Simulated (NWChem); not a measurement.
Molecule: BAsH6; SMILES of its parts B.[AsH3]

```xyz
8

B      0.0000     0.0000    -1.6954
H      0.8854     0.7938    -1.9632
H      0.2448    -1.1637    -1.9632
H     -1.1302     0.3699    -1.9632
As     0.0000     0.0000     0.3554
H      1.2564    -0.4157     1.0829
H     -0.9882    -0.8803     1.0829
H     -0.2682     1.2960     1.0829
```
Atoms are numbered in this order, from 1.

Program: NWChem. The geometry was optimised at PBE0/def2-SVP. Vertical excitations in the gas phase; the lowest state need not have the same character in each row.

For level B3LYP/def2-SVPD, TDA:

```
Item                             Value
-------------------------------  -----
lowest excitation, singlet (eV)   7.04
orbital gap (eV)                  7.93
```

Question: How do the values read with level PBE/def2-SVPD, TDA instead?

Answer: The lowest excitation, singlet (eV) is 6.36. The orbital gap (eV) comes out as 6.31.
